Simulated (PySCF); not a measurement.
Constitutional and geometric isomers with formula C2H4N2. Gas-phase values, no solvent. One relaxed conformer stands for each flexible species; it need not be the lowest. Strings in code marks are SMILES.

Quantity: electronic energy of isomers of C2H4N2 relative to `CNC#N`, in eV.

A: `N=C=CN`
B: `CN=C=N`
C: `NC#CN`
D: `[H]/N=C/N=C` (C–N–C–N torsion 52°)
E: `[H]/N=C/C=N/[H]` (N–C–C–N torsion 180°)

Question: Order them by electronic energy of isomers of C2H4N2 relative to `CNC#N` (lowest first) at the level PBE-D3(BJ)/def2-TZVP // r2SCAN-D4/def2-TZVP (PySCF).

Answer: B (-0.134 eV), E (0.269 eV), D (0.404 eV), A (0.75 eV), C (1.24 eV)
